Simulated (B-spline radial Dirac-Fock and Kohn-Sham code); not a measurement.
**Auger decay of the M1 hole in Cf²⁺**

System: californium as Cf²⁺ in the configuration 1s2 2s2 2p6 3s2 3p6 3d10 4s2 4p6 4d10 4f14 5s2 5p6 5d10 5f10 6s2 6p6, inside a Watson sphere of charge -2 and radius 2 Å (a model of the Madelung potential; inside it an electron's potential energy is raised by 14.4 eV).

The computed values come from a radial B-spline solver: one-electron (LDA, Dirac) transition rates at Dirac-Fock energies. Kinetic energies are configuration averages from the vacuum level; the two-hole energies are estimated from single-hole states.

```csv
transition,kinetic energy (eV),width (meV),share (%)
M1-M2O2,41.80,364,1.8
M1-M2O3,126.7,402,2.0
M1-M3N3,295.9,654,3.3
M1-M4N1,404.2,549,2.7
M1-M5N1,641.4,737,3.7
M1-M3N5,655.6,527,2.6
M1-M3N6,1051.0,4300,21.4
M1-M3N7,1068.5,5120,25.5
M1-M5N5,1532.3,330,1.6
M1-M5N7,1945.9,375,1.9
```

Coster-Kronig rates are the weakest part of this model and often come out 1.5 to 2.5 times too large. The listed channels hold 66 % of the non-radiative rate. Summed by principal shells, of 20.1 eV in all: MMN 73.1 %, MMO 16.2 %, MNN 6.6 %, MNO 2.0 %, MMP 1.7 %.
